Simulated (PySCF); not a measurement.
## Electric field gradients and quadrupole coupling constants

Species: Cu(PH3)(OMe), CH6CuOP (singlet state).
Geometry (PBE0-D3(BJ)/def2-SVP, Å), atoms numbered from 1 in this order:
```xyz
10
CH6CuOP angstrom
Cu     0.020   -0.479    0.249
P      0.059   -0.643    2.391
H      0.970    0.160    3.127
H      0.357   -1.886    3.011
H     -1.110   -0.334    3.136
O     -0.011   -0.440   -1.531
C     -0.034    0.635   -2.380
H     -0.953    1.264   -2.301
H      0.007    0.305   -3.442
H      0.821    1.341   -2.256
```

Field gradients from the PBE0/pcSseg-1 (pcSseg-2 on Cu) density (PySCF, non-relativistic), principal values in atomic units, ordered |Vxx| ≤ |Vyy| ≤ |Vzz|:

```
atom      Vxx      Vyy      Vzz
 Cu1   0.3127   0.6283  -0.9410
  O6  -0.6217  -1.1974   1.8191
```

Q: Find the asymmetry η = (Vxx − Vyy)/Vzz and the couplings χ = eQV/h (234.96 MHz × Q in barn × V in au), with Q(63Cu) = −0.22 b, Q(17O) = −0.0256 b.

A: 
```csv
atom,environment,nucleus,η,χzz (MHz),χxx (MHz),χyy (MHz)
Cu1,copper bonded to O and P,63Cu,0.34,48.64,-16.17,-32.48
O6,oxygen bonded to C and Cu,17O,0.32,-10.94,3.74,7.20
```

Q: What is Vzz at O6 in SI units (1 au = 9.71736 × 10²¹ V/m²)?

A: 1.8191 au = 17.677 × 10²¹ V/m².

Q: What couplings would deuterons (Q(2H) = 0.00286 b) have in place of the hydrogens, at this geometry?

A: 
| atom | bonded to | bond length (Å) | Vzz (au) | η | χzz (kHz) |
| --- | --- | --- | --- | --- | --- |
| H3 | P2 | 1.420 | 0.1710 | 0.06 | 115 |
| H4 | P2 | 1.420 | 0.1708 | 0.06 | 115 |
| H5 | P2 | 1.420 | 0.1704 | 0.06 | 114 |
| H8 | C7 | 1.116 | 0.2645 | 0.06 | 178 |
| H9 | C7 | 1.112 | 0.2712 | 0.06 | 182 |
| H10 | C7 | 1.116 | 0.2655 | 0.06 | 178 |

Geometry: PBE0-D3(BJ)/def2-SVP; no solvent, vibrations or thermal averaging. A larger basis could move these couplings by a tenth or more. Field gradients at transition-metal nuclei can change strongly with the functional.

Cost: the PBE0/pcSseg-1 Cu:pcSseg-2 NMR shielding run behind this (10 atoms in its input) took 27 s (wall time) on one thread of Arm Neoverse V1, with a peak memory of 0.87 GiB. The host was shared with other jobs, which can slow a run.
